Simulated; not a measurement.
Polarisability of the californium ion Cf2+, [Rn] 5f10, at imaginary frequency. Calculated with a radial shooting solver on a logarithmic mesh with Libxc functionals: scalar-relativistic Kohn-Sham, LB94 model potential, spin-polarised, spherical densities, finite nucleus; open shells are filled with parallel spins first (spin-orbit coupling, left out, can overturn this in heavy ions); Fermi nuclear charge, rms radius 5.84 fm (estimated from 0.836 A^(1/3) + 0.57 fm). Response by self-consistent Sternheimer equations with the Hartree and adiabatic LDA kernel, the relativistic mass of each level held fixed and spin-orbit coupling left out.

w (hartree)  alpha1(iw) (bohr^3)
0.00266                    10.48
0.0143                     10.48
0.0360                     10.42
0.0697                     10.26
0.118                      9.907
0.186                      9.308
0.280                      8.506
0.413                      7.585
0.605                      6.547
0.892                      5.320
1.35                       3.909
2.12                       2.492
3.59                       1.312
6.94                      0.5109
17.5                      0.1153

Static values: alpha1 = 10.49 bohr^3 (1.554 angstrom^3; uncoupled 25.91). C6 = 76.17, triple-dipole C9 = 508.5 atomic units. One-pole (London) frequency 4 C6 / (3 alpha1^2) = 0.924 hartree, against 0.924 for minus the highest occupied eigenvalue.

Cost: the run behind this took 2.3 s of wall time on one thread (processor not recorded).
